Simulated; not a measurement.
Reactions of `FC(C=S)N[SiH3]`.

Gas-phase electronic energies from the program, PBE0-D4/def2-TZVP geometries. CCSD(T)/CBS is the MP2 limit (def2-TZVPP, def2-QZVPP) plus CCSD(T) − MP2 in def2-TZVPP, frozen cores. This one scheme is used for every species, atoms too. No spin–orbit coupling; open shells (•) take unrestricted orbitals. Spin–orbit coupling would lower the free atoms: a little for C, F, S, Si. Each species was taken in one conformer, which may not be the lowest.

(1) Order these by ΔE at CCSD(T)/CBS, lowest first. (An estimate is asked.)
A. `FC(C=S)N[SiH3]` + H–F → `FC(F)N[SiH3]` + `C=S`
B. `FC(C=S)N[SiH3]` + H₂ → `FCN[SiH3]` + `C=S`
C. `FC(C=S)N[SiH3]` → 2 C• + F• + 6 H• + N• + S• + Si•
D. `FC(C=S)N[SiH3]` + CH₃OH → `COC=S` + `FCN[SiH3]`
E. `FC(C=S)N[SiH3]` → `[SiH3]NC=S` + `[CH]F`

Largest T1 diagnostic: 0.018, for `[CH]F`.

Answers

(1) B (-9.7 kcal/mol), D (-3.3 kcal/mol), A (+5.1 kcal/mol), E (+76.9 kcal/mol), C (+1025.2 kcal/mol).

Wall-clock times of runs on species here: PBE0-D4/def2-TZVP vibrational analysis (8 runs), 0.15 s to 2.5 min each. They ran on 2 threads of various Arm Neoverse and Intel Xeon processors (where recorded). Some shared hosts; development build.
